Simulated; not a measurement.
`CC(C)BN` + HCl → `CC(Cl)BN` + CH₄  (substitution at a C–C bond)

Isolated molecules relaxed with PBE0-D4/def2-TZVP; ΔE leaves out vibrations. CCSD(T)/CBS is the MP2 limit (def2-TZVPP, def2-QZVPP) plus CCSD(T) − MP2 in def2-TZVPP, frozen cores. This one scheme is used for every species. DFT in def2-TZVPP. HSE06 is defined as in plane-wave codes. Each species was taken in one conformer, which may not be the lowest.

`CC(C)BN`:

Z-matrix (Å, degrees):
```
C
C 1 1.529
H 1 1.093 2 112.0
H 1 1.094 2 110.8 3 120.0
H 1 1.095 2 111.2 3 -120.5
C 2 1.529 1 110.3 3 177.4
B 2 1.576 1 110.3 3 -60.5
H 2 1.099 1 108.1 3 59.5
H 6 1.093 2 112.0 1 -177.4
H 6 1.094 2 110.8 1 62.6
H 6 1.095 2 111.2 1 -56.9
N 7 1.390 2 122.3 1 119.1
H 7 1.204 2 120.2 1 -60.9
H 12 1.005 7 123.3 2 179.9
H 12 1.007 7 123.0 2 -0.1
```

HCl:

Z-matrix (Å, degrees):
```
Cl
H 1 1.279
```

`CC(Cl)BN`:

Cartesian coordinates in Å:
```
C 0.288 -1.174 1.207
C -0.194 -0.625 -0.116
Cl -1.921 -1.108 -0.387
B -0.237 0.953 -0.213
N 0.270 1.615 -1.321
H 0.202 -2.262 1.246
H 1.340 -0.908 1.350
H -0.283 -0.750 2.035
H 0.351 -1.088 -0.942
H -0.712 1.590 0.683
H 0.226 2.614 -1.427
H 0.671 1.142 -2.114
```

CH₄:

```xyz
5

C     0.000    0.000    0.000
H    -0.652    0.456   -0.744
H     0.295    0.750    0.733
H     0.888   -0.398   -0.490
H    -0.531   -0.808    0.501
```

```csv
level,ΔE (eV)
PBE-D4,-0.06
B97M-V,-0.03
HSE06-D4,-0.02
ωB97M-V,-0.02
r2SCAN0,-0.03
RPA@PBE/def2-TZVPP,0.03
SCS-MP2/def2-TZVPP,0.01
CCSD/def2-TZVPP,0.05
```

Problem. What does CCSD(T)/CBS give? (Estimate.)

Solution. The calculation gave: 0.00 eV. The listed levels differ from it by -0.06, -0.03, -0.02, -0.02, -0.03, 0.03, 0.01, 0.05 eV.

Largest T1 diagnostic among the species: 0.011.

From PBE to PBE0 (25 % exact exchange), in def2-TZVPP and without D4, ΔE moves by +0.05 eV. In def2-TZVPP, CCSD(T) changes the Hartree–Fock value by +0.06 eV (the triples alone add −0.02 eV) and MP2 changes it by +0.06 eV. Leaving LDA and LC-ωPBE aside and taking each functional with its dispersion term where it has one, the values, not all of them listed here, spread over 0.12 eV, from BLYP-D4 to PBE-QIDH. LDA lies +0.08 eV from PBE without D4.

CCSD(T)/CBS has its own doubt, a few kJ/mol and more with outer-core shells, so smaller differences from it don't rank the levels.

Wall times of runs on species here (2 to 15 atoms): BLYP-D4/def2-TZVPP single point (4 runs), 0.2 to 2.6 s each on 2 to 4 threads; PBE0-D4/def2-TZVPP single point (4 runs), 0.2 to 3.3 s each on 2 to 4 threads; LC-wPBE/def2-TZVPP single point, 3.1 s on 4 threads; wB97M-V/def2-TZVPP single point (4 runs), 0.8 to 14 s each on 2 to 4 threads; MP2/def2-QZVPP single point (2 runs), 26 to 37 s each on 4 threads; PBE0-D4/def2-TZVP vibrational analysis (4 runs), 1.5 s to 3.7 min each on 2 to 4 threads. The processor was Arm Neoverse V1 (where recorded). Some hosts were shared with other jobs. The program was a development build.
